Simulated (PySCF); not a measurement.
C$_{7}$H$_{8}$CuN, charge +1, doublet, at the geometry of the source list (the multiplicity is a formal guess); PBE/STO-3G in PySCF.

The PySCF input:
```python
from pyscf import gto, scf, dft

mol = gto.M(
    atom='''
Cu   -0.157000   -0.059400   -0.229700
C    -2.087700   -0.647200   -0.994900
C    -1.127100   -1.601800   -1.390600
C    -0.173700   -0.950500   -2.200600
C    -0.544900    0.406300   -2.306000
C    -1.727800    0.593800   -1.561200
H    -2.982700   -0.848100   -0.429000
H    -1.161100   -2.657900   -1.178200
H     0.648700   -1.422000   -2.713500
H    -0.054800    1.149800   -2.913100
H    -2.299800    1.505300   -1.501300
C     2.203800    0.856200    3.288500
N     1.445500    0.562900    2.160500
C     0.811600    0.313300    1.216200
H     2.130800    1.922600    3.509600
H     3.247200    0.593900    3.105200
H     1.829200    0.282900    4.138400
''',
    basis='sto-3g',
    charge=1,
    spin=1,
    verbose=4,
)

mf = dft.UKS(mol)
mf.xc = 'pbe'
mf.kernel()
```

What the program printed (banner, timings and long lists left out):

```
PySCF version 2.14.0

[INPUT] verbose = 4
[INPUT] num. atoms = 17
[INPUT] num. electrons = 85
[INPUT] charge = 1
[INPUT] spin (= nelec alpha-beta = 2S) = 1
[INPUT] symmetry False subgroup None
[INPUT] Mole.unit = angstrom
[INPUT] Symbol           X                Y                Z      unit          X                Y                Z       unit  Magmom
[...]
nuclear repulsion = 649.310695229048
number of shells = 40
number of NR pGTOs = 198
number of NR cGTOs = 66
basis = sto-3g
ecp = {}

******** <class 'pyscf.dft.uks.UKS'> ********
method = UKS
initial guess = minao
damping factor = 0
level_shift factor = 0
DIIS = <class 'pyscf.scf.diis.CDIIS'>
diis_start_cycle = 1
diis_space = 8
diis_damp = 0
SCF conv_tol = 1e-09
SCF conv_tol_grad = None
SCF max_cycles = 50
direct_scf = True
direct_scf_tol = 1e-13
number electrons alpha = 43  beta = 42
XC library pyscf.dft.libxc version 7.1.2
    S. Lehtola, C. Steigemann, M. J. T. Oliveira, and M. A. L. Marques,  SoftwareX 7, 1–5 (2018)
XC functionals = pbe
    J. P. Perdew, K. Burke, and M. Ernzerhof,  Phys. Rev. Lett. 77, 3865 (1996)
    J. P. Perdew, K. Burke, and M. Ernzerhof,  Phys. Rev. Lett. 78, 1396 (1997)
    J. P. Perdew, K. Burke, and M. Ernzerhof,  Phys. Rev. Lett. 77, 3865 (1996)
    J. P. Perdew, K. Burke, and M. Ernzerhof,  Phys. Rev. Lett. 78, 1396 (1997)
radial grids:
    Treutler-Ahlrichs [JCP 102, 346 (1995); DOI:10.1063/1.469408] (M4) radial grids

becke partition: Becke, JCP 88, 2547 (1988); DOI:10.1063/1.454033
pruning grids: <function nwchem_prune>
grids dens level: 3
symmetrized grids: False
atomic radii adjust function: <function treutler_atomic_radii_adjust>
small_rho_cutoff = 0
Set gradient conv threshold to 3.16228e-05
tot grids = 211832
init E= -1942.53806958186

cycle= 1 E= -1916.82614787793  delta_E= 25.7  |g|= 3.77  |ddm|= 6.45
cycle= 2 E= -1929.85962660039  delta_E=  -13  |g|= 2.18  |ddm|= 9.06

cycle= 3 E= -1903.64737148309  delta_E= 26.2  |g|= 4.72  |ddm|= 11.9

cycle= 4 E= -1915.07964756012  delta_E= -11.4  |g|= 5.43  |ddm|= 3.31

cycle= 5 E= -1922.86984491941  delta_E= -7.79  |g|= 6.61  |ddm|= 1.63

cycle= 6 E= -1921.94534561696  delta_E= 0.924  |g|= 6.62  |ddm|=  0.2
cycle= 7 E= -1920.5255224954  delta_E= 1.42  |g|= 6.71  |ddm|= 3.34
cycle= 8 E= -1926.27434985098  delta_E= -5.75  |g|=  5.7  |ddm|= 2.14

cycle= 9 E= -1923.60946122849  delta_E= 2.66  |g|= 5.94  |ddm|= 0.756
cycle= 10 E= -1908.81709475361  delta_E= 14.8  |g|= 4.15  |ddm|= 3.68
[...]
cycle= 18 E= -1882.93345139591  delta_E= 0.346  |g|= 4.59  |ddm|= 0.298
cycle= 19 E= -1880.98483215097  delta_E= 1.95  |g|= 4.53  |ddm|= 1.44
cycle= 20 E= -1852.09823909283  delta_E= 28.9  |g|= 3.58  |ddm|= 18.7
cycle= 21 E= -1904.71220894192  delta_E= -52.6  |g|= 4.52  |ddm|= 18.4
cycle= 22 E= -1879.07115956178  delta_E= 25.6  |g|=  5.7  |ddm|= 10.6
cycle= 23 E= -1892.11481823287  delta_E=  -13  |g|= 5.01  |ddm|= 5.05
cycle= 24 E= -1893.20466286626  delta_E= -1.09  |g|= 5.08  |ddm|=  1.6

cycle= 25 E= -1890.87035458813  delta_E= 2.33  |g|= 4.86  |ddm|= 2.81
cycle= 26 E= -1899.62676447478  delta_E= -8.76  |g|= 5.56  |ddm|= 6.33
cycle= 27 E= -1899.22492041765  delta_E= 0.402  |g|= 5.42  |ddm|= 2.37
cycle= 28 E= -1861.53578997008  delta_E= 37.7  |g|= 4.96  |ddm|= 10.7
cycle= 29 E= -1831.09817586947  delta_E= 30.4  |g|= 4.19  |ddm|= 22.4
cycle= 30 E= -1892.08753365793  delta_E=  -61  |g|= 3.07  |ddm|= 20.5
cycle= 31 E= -1933.91559919616  delta_E= -41.8  |g|= 2.21  |ddm|= 13.2
cycle= 32 E= -1934.54295148493  delta_E= -0.627  |g|= 2.09  |ddm|= 5.24
cycle= 33 E= -1915.02776715354  delta_E= 19.5  |g|= 5.47  |ddm|= 6.48
cycle= 34 E= -1915.84981484542  delta_E= -0.822  |g|= 5.57  |ddm|= 1.57
cycle= 35 E= -1915.56523723638  delta_E= 0.285  |g|=  5.5  |ddm|= 0.157
cycle= 36 E= -1914.46129995052  delta_E=  1.1  |g|= 5.24  |ddm|= 0.366
cycle= 37 E= -1913.27239667813  delta_E= 1.19  |g|= 4.77  |ddm|= 1.48
cycle= 38 E= -1903.8519237595  delta_E= 9.42  |g|= 4.33  |ddm|= 9.35

cycle= 39 E= -1918.62959146326  delta_E= -14.8  |g|=  4.3  |ddm|= 7.51
cycle= 40 E= -1914.62630601218  delta_E=    4  |g|= 3.15  |ddm|= 5.35
cycle= 41 E= -1856.33128937861  delta_E= 58.3  |g|= 4.11  |ddm|= 15.3
cycle= 42 E= -1925.0518130526  delta_E= -68.7  |g|= 2.57  |ddm|= 15.3
cycle= 43 E= -1941.10609754633  delta_E= -16.1  |g|= 1.37  |ddm|= 5.02
cycle= 44 E= -1937.36746470824  delta_E= 3.74  |g|= 3.82  |ddm|= 4.17
cycle= 45 E= -1927.46431710226  delta_E=  9.9  |g|= 6.23  |ddm|= 2.18
cycle= 46 E= -1929.45474144073  delta_E= -1.99  |g|= 5.84  |ddm|= 1.16
cycle= 47 E= -1915.40472624566  delta_E= 14.1  |g|=  4.6  |ddm|= 4.14
cycle= 48 E= -1916.54182843471  delta_E= -1.14  |g|= 4.33  |ddm|= 3.68
cycle= 49 E= -1920.33491539457  delta_E= -3.79  |g|= 5.16  |ddm|= 1.46
cycle= 50 E= -1917.37082378299  delta_E= 2.96  |g|= 5.67  |ddm|= 5.09
SCF not converged.
SCF energy = -1917.37082378299 after 50 cycles  <S^2> = 0.75151668  2S+1 = 2.0015161
```

Convergence was not reached.
